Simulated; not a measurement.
Reactions of `N=C(F)BS`.

Computed with an electronic-structure code on PBE0-D4/def2-TZVP structures; ΔE is electronic, products minus reactants. CCSD(T)/CBS adds triple-zeta CCSD(T) − MP2 to the extrapolated MP2 energy (def2 sets, frozen cores). This one scheme is used for every species. DFT in def2-TZVPP. For Se outer-core shells are correlated without core-valence functions, which leaves a few kJ/mol of doubt a bond. Scalar relativity is left out up to krypton. Each species was taken in one conformer, which may not be the lowest.

| reaction | PBE-D4 (kcal/mol) | ωB97M-V (kcal/mol) | CCSD/CBS(def2) (kcal/mol) | CCSD(T)/CBS(def2) (kcal/mol) |
| --- | --- | --- | --- | --- |
| `N=C(F)BS` + HCl → `SBCl` + `N=CF` | -14.6 | -15.3 | -15.5 | -15.0 |
| `N=C(F)BS` → `N=CB(F)S` | -30.8 | -33.3 | -35.7 | -35.0 |
| `N=C(F)BS` + `C[Se][AlH2]` → `C[Se][AlH][BH]S` + `N=CF` | 7.1 | 9.1 | 7.6 | 7.7 |
| `N=C(F)BS` + `N[SiH2]S` → `N=C(F)S[SiH2]N` + `BS` | 11.1 | 12.1 | 13.2 | 12.8 |
| `N=C(F)BS` + H₂ → `BC(=N)F` + H₂S | 25.8 | 22.7 | 20.6 | 22.6 |
| `N=C(F)BS` + `N[SiH2]CF` → `FC[SiH2]BS` + `N=C(N)F` | 14.3 | 18.9 | 19.7 | 19.8 |
| `N=C(F)BS` + H₂O → `N=C(O)F` + `BS` | 6.7 | 5.8 | 8.1 | 9.1 |
| `N=C(F)BS` + `ClBCl` → `SBBCl` + `N=C(F)Cl` | 39.5 | 42.4 | 42.4 | 42.6 |
| `N=C(F)BS` + `N[SiH3]` → `[SiH3]NBS` + `N=CF` | -21.0 | -22.5 | -23.1 | -22.5 |
| `N=C(F)BS` + `OCC[SiH2]O` → `O[SiH2]CBS` + `N=C(F)CO` | -4.0 | -4.4 | -4.4 | -3.9 |

Largest T1 diagnostic: 0.016, for `N=C(F)BS`.

Wall times of runs on species here (2 to 13 atoms): PBE-D4/def2-TZVPP single point (26 runs), 0.1 to 3.9 s each; B97M-V/def2-TZVPP single point (22 runs), 0.15 to 14 s each; PBE0-D4/def2-TZVP relaxation (26 runs), 0.15 s to 1.7 min each; PBE0-D4/def2-TZVP vibrational analysis (22 runs), 0.15 s to 6.3 min each. They ran on 2 to 4 threads of various AMD EPYC, Arm Neoverse and Intel Xeon processors (where recorded). Some hosts were shared with other jobs. The program was a development build.
